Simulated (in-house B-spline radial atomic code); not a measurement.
Radial electron density of Ra4+, [Xe] 4f14 5d10 6s2 6p4. Method: Dirac-Hartree-Fock, average of configuration, Fermi nucleus of rms radius 5.7211 fm. Calculated with a radial B-spline atomic code at the basis-set limit.

Columns: r (bohr), 4πr²n(r) (electrons per bohr), bar.

```
0.000353     3.99 #
 0.00044    5.565 #
0.000548    7.702 ##
0.000682    10.58 ###
 0.00085    14.45 ####
 0.00106    19.59 #####
 0.00132    26.25 #######
 0.00164    34.66 #########
 0.00205    45.44 ############
 0.00255    58.19 ###############
 0.00318    73.09 ###################
 0.00396    89.24 #######################
 0.00494    105.6 ############################
 0.00615    119.8 ###############################
 0.00767    129.8 ##################################
 0.00955    133.4 ###################################
  0.0119    130.2 ##################################
  0.0148    122.9 ################################
  0.0185    117.4 ###############################
   0.023    121.1 ################################
  0.0287    136.9 ####################################
  0.0357    157.7 #########################################
  0.0445    168.5 ############################################
  0.0555    158.9 #########################################
  0.0691    139.8 #####################################
  0.0861    136.6 ####################################
   0.107      154 ########################################
   0.134    159.7 ##########################################
   0.167    129.5 ##################################
   0.207    98.62 ##########################
   0.259    103.2 ###########################
   0.322    113.7 ##############################
   0.401    90.18 ########################
     0.5    53.36 ##############
   0.623    36.54 ##########
   0.776    31.63 ########
   0.967    22.92 ######
     1.2    13.53 ####
     1.5    8.045 ##
    1.87    5.045 #
    2.33    2.506 #
     2.9   0.8063 
    3.62   0.1437 
    4.51  0.01288 
    5.62 0.0004847 
       7 6.265e-06
```

On this grid the curve has 4 maxima, near 0.00955, 0.0445, 0.134, 0.322 bohr.

The 6s1/2 radial function P(r) = rR(r), positive near the nucleus, with its small component Q(r) (sign convention: Q ≈ (P' + κP/r)/2c):

```csv
r (bohr),P,Q
0.000227,0.01821,-0.005846
0.000353,0.02547,-0.008773
0.000548,0.03514,-0.01258
0.00085,0.04777,-0.01756
0.00132,0.06369,-0.02402
0.00205,0.08231,-0.03208
0.00318,0.101,-0.0414
0.00494,0.1136,-0.05081
0.00767,0.1075,-0.05735
0.0119,0.06522,-0.05592
0.0185,-0.02552,-0.04029
0.0287,-0.1368,-0.009083
0.0445,-0.1644,0.02432
0.0691,0.01056,0.03067
0.107,0.2376,-0.0008965
0.167,0.04619,-0.02319
0.259,-0.3432,0.001749
0.401,0.05808,0.01516
0.623,0.5112,-0.005267
0.967,-0.285,-0.008332
1.5,-0.9442,0.002109
2.33,-0.5203,0.003039
3.62,-0.07943,0.0005586
5.62,-0.002173,1.65e-05
```

Timing: a run of the calculation behind this needed 1.6 s of wall time on one thread (processor not recorded).
